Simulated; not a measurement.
Task: These are the eigenvalues of the occupied orbitals of an atom or ion with whole-number occupations (hartree). Calculated with a radial shooting solver on a logarithmic mesh with Libxc functionals: Dirac Kohn-Sham, XLYP, spin-unpolarised, spherical densities, point nucleus.

| orbital | eigenvalue |
|---|---|
| 1s1/2 | -5800.146 |
| 2s1/2 | -1138.577 |
| 2p1/2 | -1100.994 |
| 2p3/2 | -835.9246 |
| 3s1/2 | -298.7599 |
| 3p1/2 | -281.9095 |
| 3p3/2 | -218.8880 |
| 3d3/2 | -194.0110 |
| 3d5/2 | -182.3443 |
| 4s1/2 | -82.01641 |
| 4p1/2 | -74.20794 |
| 4p3/2 | -56.80090 |
| 4d3/2 | -44.98599 |
| 4d5/2 | -41.98520 |
| 4f5/2 | -26.41869 |
| 4f7/2 | -25.56614 |
| 5s1/2 | -20.07871 |
| 5p1/2 | -16.79745 |
| 5p3/2 | -12.12954 |
| 5d3/2 | -7.45650 |
| 5d5/2 | -6.77683 |
| 6s1/2 | -3.66070 |
| 6p1/2 | -2.63110 |
| 6p3/2 | -1.83791 |
| 5f5/2 | -1.53312 |
| 5f7/2 | -1.42085 |
| 7s1/2 | -0.77857 |
| 6d3/2 | -0.75815 |
| 6d5/2 | -0.70265 |

Which element is it, and in what charge state? The configuration may be excited. Open shells, if any, are shared by 2j + 1.

Result: Z = 104, rutherfordium, charge +2: Rf2+ in [Xe] 4f14 5d10 5f14 6s1 6p6 7s2 6d1. The list shows which subshells hold electrons but not how many an open one holds; the 1s level, -5800.1 hartree, gives Z - s = 107.7 by -(Z - s)^2/2, which with screening and relativity narrows Z to a few neighbours, and the depths of the outer levels then fix element, charge and occupations together.

Cost: the calculation behind this took 0.26 s of wall time on one thread (processor not recorded).
